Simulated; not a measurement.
`CCC(Cl)Cl` + HBr → `ClC(Cl)Br` + `CC` at 400 K and 1 bar (substitution at a C–C bond).

Gas-phase electronic energies from the program, PBE0-D4/def2-TZVP geometries. CBS: MP2 limit from def2 TZ/QZ plus the TZ coupled-cluster correction, frozen cores. This one scheme is used for every species. For Br outer-core shells are correlated without core-valence functions, which leaves a few kJ/mol of doubt a bond. Scalar relativity is left out up to krypton. One conformer a species, not always the lowest.

```
    species  CCSD(T)/CBS energy (Eh)  H − E (kJ/mol)  S (J/(mol·K))
`CCC(Cl)Cl`              -1037.33197           255.5          363.2
        HBr              -2573.91920            27.6          207.2
`ClC(Cl)Br`              -3531.51017            72.9          337.2
       `CC`                -79.71954           213.5          244.3
```

H − E and S are ideal-gas, rigid-rotor, harmonic terms from PBE0-D4/def2-TZVP, for one conformer and one mirror image of each species. 1 Eh = 2625.50 kJ/mol, R = 8.31446 J/(mol·K).

Task: By hand: ΔE, ΔH, ΔS and ΔG.

Result: ΔE = (-3531.51017) + (-79.71954) − (-1037.33197) − (-2573.91920) = 0.02146 Eh = 56.3 kJ/mol. Δ(H − E) = 72.9 + 213.5 − 255.5 − 27.6 = 3.3, so ΔH = 59.6 kJ/mol. ΔS = 337.2 + 244.3 − 363.2 − 207.2 = 11.1 J/(mol·K). ΔG = 59.6 − 400 × (11.1)/1000 = 55.2 kJ/mol.

Task: By hand: the equilibrium constant, and the temperature at which ΔG would vanish if ΔH and ΔS stayed fixed.

Result: log₁₀ K = −ΔG/(RT ln 10) = -7.2. ΔG = 0 at ΔH/ΔS = 5369 K, far beyond where these terms or the molecules hold.

The number of gas molecules stays the same, so ΔS is small and ΔH decides. A doubt of 5 kJ/mol in ΔE shifts log₁₀ K by 0.7 here. Other conformers and mirror images would add mixing entropy, several J/(mol·K) or more a flexible species. These are equilibria of isolated gas molecules and say nothing of rates. Largest T1 diagnostic: 0.009 (customary marks: 0.02 for closed shells, 0.045 for open ones).

Wall-clock times of runs on species here (2 to 11 atoms): PBE0-D4/def2-TZVP relaxation (4 runs), 2.5 to 20 s each; PBE0-D4/def2-TZVP vibrational analysis (4 runs), 3.5 s to 2.7 min each. They ran on 2 to 4 threads of AMD EPYC 7R13 or Arm Neoverse V1 (where recorded). Some hosts were shared with other jobs. The program was a development build.
